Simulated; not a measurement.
Input (HF/def2-TZVP):

Input:
```yaml
crystal:
  periodic: [false, false, false]
  atoms:
    - {symbol: Ti, position_ang: [-0.00000000, -0.00000000, -0.07658610]}
    - {symbol: H, position_ang: [0.00000000, 0.00000000, 1.68489420]}
basis:
  gaussian:
    orbitals: def2-TZVP
hamiltonian:
  xc: {name: HF}
magnetization: {spin_polarized: true, initial_magnetization: 3}
relax: {f_tol: 0.003, max_steps: 100}
```

End of the output:

```
mean field evaluation 448: about -23101.2549 eV, gradient 1.1e-1 eV
mean field evaluation 480: about -23100.5086 eV, gradient 5.9e-1 eV
mean field evaluation 512: about -23100.9392 eV, gradient 8.0e-1 eV
mean field evaluation 544: about -23100.9619 eV, gradient 6.1e-1 eV
mean field evaluation 576: about -23101.2490 eV, gradient 1.7e-2 eV
mean field evaluation 608: about -23100.4798 eV, gradient 5.0e-1 eV
mean field evaluation 640: about -23100.8033 eV, gradient 1.7e-3 eV
mean field evaluation 672: about -23089.3163 eV, gradient 1.1e1 eV
mean field -23101.31681421 eV, -848.9577342873 hartree, gradient 5.6e-6 eV, S^2 3.755413; 7 other end points of the search recorded, 0 dependent functions left out
the calculation of the forces begins
reference -23101.31681421 eV, -848.9577342873 hartree; 13, 10 occupied and 38, 41 virtual orbitals, 475 factors
Total energy: -23101.31681421 eV, -848.9577342873 hartree
Atom 0 at    -0.000000     0.000000    -0.123191 Å, force    -0.000000    -0.000000    -0.002248 eV/Å
Atom 1 at     0.000000    -0.000000     1.731499 Å, force     0.000000     0.000000     0.002248 eV/Å
Dipole moment:    -0.000000     0.000000    -0.553755 e Å
```

The spin state was set by rule; other spins were not relaxed.
